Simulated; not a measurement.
Species: the aluminium ion Al+. Configuration: [Ne] 3s2 (the NIST ground configuration). All-electron calculation, scalar-relativistic Kohn-Sham, PBE, spin-polarised, spherical densities, finite nucleus; Fermi nuclear charge, rms radius 3.061 fm. Program: a radial shooting solver on a logarithmic mesh with Libxc functionals.

X-ray form factor f0, the Fourier transform of the density (f0(0) = 12):

sin(theta)/lambda (1/angstrom),f0 (electrons)
0.05,11.705
0.1,10.962
0.15,10.064
0.2,9.223
0.25,8.501
0.3,7.872
0.4,6.736
0.5,5.667
0.6,4.698
0.8,3.223
1,2.338
1.25,1.765
1.5,1.484
2,1.195

The calculation behind this took 0.1 s (wall time) on one thread (processor not recorded).
